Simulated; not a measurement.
Reactions of CH6ClFSi2 (`C[SiH](F)[SiH2]Cl`).

Isolated molecules relaxed with PBE0-D4/def2-TZVP; ΔE leaves out vibrations. CBS: MP2 limit from def2 TZ/QZ plus the TZ coupled-cluster correction, frozen cores. This one scheme is used for every species. Functionals use def2-TZVPP. B3LYP here is the variant with VWN-RPA as its local correlation; programs differ in this. Each species was taken in one conformer, which may not be the lowest.

| reaction | CCSD(T)/CBS(def2) (kJ/mol) |
| --- | --- |
| `C[SiH](F)[SiH2]Cl` + `O[SiH2]SS` → `C[SiH](F)[SiH2]O` + `SS[SiH2]Cl` | 16 |
| `C[SiH](F)[SiH2]Cl` + `CN[SiH2]Cl` → `CN([SiH2]Cl)[SiH2]Cl` + `C[SiH2]F` | -79 |
| `C[SiH](F)[SiH2]Cl` + CH₃NH₂ → `CN[SiH](C)F` + `[SiH3]Cl` | ? |
| `C[SiH](F)[SiH2]Cl` + `FCN[SiH2][SiH3]` → `F[SiH]([SiH3])[SiH2]Cl` + `C[SiH2]NCF` | 3 |
| `C[SiH](F)[SiH2]Cl` + PH₃ → `C[SiH](F)P` + `[SiH3]Cl` | -29 |
| `C[SiH](F)[SiH2]Cl` + `O[SiH](O)F` → `O[SiH](F)O[SiH2]Cl` + `C[SiH2]F` | -132 |
| `C[SiH](F)[SiH2]Cl` + `CC[Si](F)(F)F` → `F[Si](F)(F)[SiH2]Cl` + `CC[SiH](C)F` | ? |
| `C[SiH](F)[SiH2]Cl` + `NCF` → `FCN[SiH2]Cl` + `C[SiH2]F` | -64 |
| `C[SiH](F)[SiH2]Cl` + `OB(S)S` → `COB(S)S` + `F[SiH2][SiH2]Cl` | 100 |
| `C[SiH](F)[SiH2]Cl` + `F[SiH2]B[SiH3]` → `C[SiH](F)B[SiH3]` + `F[SiH2][SiH2]Cl` | ? |

Question: Fill in the missing values. (Best estimate.)

Answer: The calculation gave: `C[SiH](F)[SiH2]Cl` + CH₃NH₂ → `CN[SiH](C)F` + `[SiH3]Cl`: -83.9 kJ/mol; `C[SiH](F)[SiH2]Cl` + `CC[Si](F)(F)F` → `F[Si](F)(F)[SiH2]Cl` + `CC[SiH](C)F`: +17.5 kJ/mol; `C[SiH](F)[SiH2]Cl` + `F[SiH2]B[SiH3]` → `C[SiH](F)B[SiH3]` + `F[SiH2][SiH2]Cl`: +4.2 kJ/mol.

Largest T1 diagnostic: 0.013, for `F[SiH2]B[SiH3]`.

Wall-clock times of runs on species here (4 to 14 atoms): PBE0-D4/def2-TZVPP single point (27 runs), 0.65 to 9.1 s each on 2 to 4 threads, plus one NVIDIA H100 GPU for one of the runs; PBE0-D4/def2-TZVP vibrational analysis (20 runs), 8.5 s to 11 min each on 2 to 4 threads. They ran on various AMD EPYC, Arm Neoverse and Intel Xeon processors (where recorded). Some hosts and some GPUs were shared, and the program was a development build.
